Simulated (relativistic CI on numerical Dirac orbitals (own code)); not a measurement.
Radial parameters of Cf⁹⁵⁺

These numbers are calculated, not measured: Dirac-Coulomb-Breit CI, separate exchange-only KLI orbitals for each configuration, QED by a radiative potential, unscaled Slater integrals (own radial code, finite nucleus).

Slater integrals F^k, G^k are unscaled and averaged over j, outside the closed core 1s2; ζ comes from projecting the Hamiltonian with its Breit term on Σ l·s of the shell.

- 2p: ζ(2p) = 3.081e+07 cm⁻¹; <r>(2p) = 0.04591, <r^2>(2p) = 0.002613 (bohr units).
- 3p: ζ(3p) = 9.2163e+06 cm⁻¹; <r>(3p) = 0.1178, <r^2>(3p) = 0.01624 (bohr units).
- 3d: ζ(3d) = 1.3395e+06 cm⁻¹; <r>(3d) = 0.1049, <r^2>(3d) = 0.01266 (bohr units).

Averages of the first 10 configurations, taken without configuration mixing, which lowers the lowest level and can move excited configurations by several eV; other configurations of the list can lie among them:

```csv
Configuration,Parity,States,Average energy above the lowest level (eV)
2s,even,2,0.2
2p,odd,6,4134.4
3s,even,2,22095.5
3p,odd,6,23317.6
3d,even,10,24148.1
4s,even,2,29534.7
4p,odd,6,30041.1
4d,even,10,30389.5
4f,odd,14,30507.9
5s,even,2,32864.8
```

The run behind this took 0.6 s (wall time) on one thread (processor not recorded).
